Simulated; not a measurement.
Someone proposes this structure and relaxes it. [B5]−, start arrangement: planar ring.

```xyz
5

B      1.4907     0.0000     0.0000
B      0.4607     1.4178     0.0000
B     -1.2060     0.8762     0.0000
B     -1.2060    -0.8762     0.0000
B      0.4607    -1.4178     0.0000
```
Charge -1, spin multiplicity 1.

Task: Does this structure survive relaxation with B3LYP (VWN5)-D3(BJ)/def2-TZVPD, restricted, and what comes out?

Result: After 8 energy evaluations the energy has fallen by 110.7 kcal/mol and the atoms rearrange to a network that is planar, 7 bonds (2 B with 2 neighbours, 2 B with 3 neighbours, 1 B with 4 neighbours). Against the start: Newly counted as bonds: B1–B3 (2.84 → 1.73 Å), B1–B4 (2.84 → 1.73 Å). The end point (C2v): minimum.

Final geometry:
Distances (Å): B1–B2 1.610, B1–B3 1.734, B1–B4 1.734, B1–B5 1.610, B2–B3 1.576, B3–B4 1.575, B4–B5 1.576; angles (°): B2–B1–B3 56.1, B2–B1–B4 110.1, B2–B1–B5 166.2, B3–B1–B4 54.0, B3–B1–B5 110.1, B4–B1–B5 56.1, B1–B2–B3 65.9, B1–B3–B2 58.0, B1–B3–B4 63.0, B2–B3–B4 121.0, B1–B4–B3 63.0, B1–B4–B5 58.0, B3–B4–B5 121.0, B1–B5–B4 65.9.

The multiplicity was held at 1; other spin states were not compared, and one may lie lower. Bonds are judged by distance (1.2 times the sum of covalent radii, 1.32 for bridging hydrogen, 1.5 where pieces are held stiffly; atoms across a flat four-ring of two O, N, S or halogen bridges, and doubly bridged s-block atoms, are not joined).
